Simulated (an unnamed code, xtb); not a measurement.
Two structures of C4H10AlN

We compare X, a singlet given by its coordinates, with Y, a singlet given by its coordinates. Both are isolated molecules in the gas phase, relaxed with PBE-D3(BJ)/def2-SVP.

X (Å):

```yaml
atoms:
  - { symbol: C, position_ang: [-1.1657, -2.0715, 3.0152] }
  - { symbol: C, position_ang: [-1.3334, -0.8223, 2.5244] }
  - { symbol: C, position_ang: [1.7658, -0.7872, 1.0436] }
  - { symbol: C, position_ang: [-0.2483, 1.9890, 0.9834] }
  - { symbol: Al, position_ang: [0.0623, 0.1033, 1.4909] }
  - { symbol: N, position_ang: [-0.7686, 1.0650, -0.1209] }
  - { symbol: H, position_ang: [-1.9333, -2.5967, 3.6156] }
  - { symbol: H, position_ang: [-0.2366, -2.6467, 2.8409] }
  - { symbol: H, position_ang: [-2.3029, -0.3386, 2.7660] }
  - { symbol: H, position_ang: [1.6079, -1.8269, 0.6857] }
  - { symbol: H, position_ang: [2.3322, -0.2465, 0.2560] }
  - { symbol: H, position_ang: [2.4342, -0.8524, 1.9288] }
  - { symbol: H, position_ang: [0.5526, 2.6459, 0.5969] }
  - { symbol: H, position_ang: [-1.0673, 2.6052, 1.3982] }
  - { symbol: H, position_ang: [-0.3026, 1.1854, -1.0280] }
  - { symbol: H, position_ang: [-1.7827, 1.1211, -0.2722] }
```

Close contacts (Å): C1–C2 1.35, C2–Al5 1.97, C3–Al5 1.97, C4–Al5 1.98, C4–N6 1.53, Al5–N6 2.05, C1–H7 1.11, C1–H8 1.11, C2–H9 1.11, C3–H10 1.11, C3–H11 1.11, C3–H12 1.11, C4–H13 1.11, C4–H14 1.11, N6–H15 1.03, N6–H16 1.03.

Y (Å):

```json
{"atom": "C", "x (Å)": "-1.7312", "y (Å)": "1.1946", "z (Å)": "-1.9387"}
{"atom": "C", "x (Å)": "-0.8361", "y (Å)": "1.2913", "z (Å)": "-0.9306"}
{"atom": "C", "x (Å)": "0.3720", "y (Å)": "0.4730", "z (Å)": "-0.7538"}
{"atom": "C", "x (Å)": "0.0535", "y (Å)": "0.3112", "z (Å)": "2.6624"}
{"atom": "Al", "x (Å)": "0.9255", "y (Å)": "-0.3162", "z (Å)": "1.0098"}
{"atom": "N", "x (Å)": "1.5684", "y (Å)": "1.2195", "z (Å)": "-0.1443"}
{"atom": "H", "x (Å)": "-1.5792", "y (Å)": "0.4951", "z (Å)": "-2.7773"}
{"atom": "H", "x (Å)": "-2.6596", "y (Å)": "1.7846", "z (Å)": "-1.9376"}
{"atom": "H", "x (Å)": "-1.0559", "y (Å)": "2.0048", "z (Å)": "-0.1108"}
{"atom": "H", "x (Å)": "0.6864", "y (Å)": "-0.0634", "z (Å)": "-1.6679"}
{"atom": "H", "x (Å)": "1.3548", "y (Å)": "2.2045", "z (Å)": "0.0622"}
{"atom": "H", "x (Å)": "2.4068", "y (Å)": "1.1972", "z (Å)": "-0.7376"}
{"atom": "H", "x (Å)": "1.9891", "y (Å)": "-1.5137", "z (Å)": "0.9367"}
{"atom": "H", "x (Å)": "0.7929", "y (Å)": "0.5271", "z (Å)": "3.4624"}
{"atom": "H", "x (Å)": "-0.5511", "y (Å)": "1.2290", "z (Å)": "2.5048"}
{"atom": "H", "x (Å)": "-0.6352", "y (Å)": "-0.4614", "z (Å)": "3.0664"}
```

Close contacts (Å): C1–C2 1.35, C2–C3 1.47, C3–Al5 2.01, C3–N6 1.54, C4–Al5 1.97, Al5–N6 2.03, C1–H7 1.10, C1–H8 1.10, C2–H9 1.11, C3–H10 1.11, C4–H14 1.11, C4–H15 1.11, C4–H16 1.11, Al5–H13 1.60, N6–H11 1.03, N6–H12 1.03.

Q: Estimate which is lower in electronic energy at CCSD(T)/def2-SVP + ΔMP2/def2-TZVPP, and by roughly how much.

A: The CCSD(T)/def2-SVP + ΔMP2/def2-TZVPP calculation puts structure X lower, by 5.1 kcal/mol.

The same difference at several levels:

```
                             level             geometry  E(Y) − E(X) (kcal/mol)  departure from the last row (kcal/mol)  job, with rough time for the two
               PBE-D3(BJ)/def2-SVP  PBE-D3(BJ)/def2-SVP                      +0.5                                    −4.7                optimisation, 39 s
                       HF/def2-SVP  PBE-D3(BJ)/def2-SVP                      +4.7                                    −0.4           part of the CCSD(T) run
                      MP2/def2-SVP  PBE-D3(BJ)/def2-SVP                      +2.4                                    −2.7           part of the CCSD(T) run
                  CCSD(T)/def2-SVP  PBE-D3(BJ)/def2-SVP                      +2.7                                    −2.4                      single point
CCSD(T)/def2-SVP + ΔMP2/def2-TZVPP  PBE-D3(BJ)/def2-SVP                      +5.1                                                        single point, 39 s
```

PBE-D3(BJ)/def2-SVP finds them nearly level. The largest departure from CCSD(T)/def2-SVP + ΔMP2/def2-TZVPP is that of PBE-D3(BJ)/def2-SVP, 4.7 kcal/mol. Levels run at GFN2-xTB geometries aren't shown. The last row adds to CCSD(T) the change of the MP2 difference between the two basis sets, here +2.4 kcal/mol.

With thermal terms from frequencies at re-optimised GFN2-xTB minima (ideal gas, soft modes damped towards free rotors, one conformer each, 298.15 K, 1 atm): the zero-point term adds −1.1 kcal/mol; ΔH is +3.6 and ΔG +4.7 kcal/mol.

The correlated steps freeze 10 core orbitals. Programs: unnamed code, xtb 6.7.1; the last row on 2 threads of Intel(R) Xeon(R) 6975P-C (Granite Rapids) on a shared host.

Wall time of the runs with 16 atoms in the input: unnamed code (10 runs), 0.18 to 21 s each. They ran on 2 threads of Intel Xeon 6975P-C (Granite Rapids). The machines were shared, so the times are rough. The unnamed code was a development build.
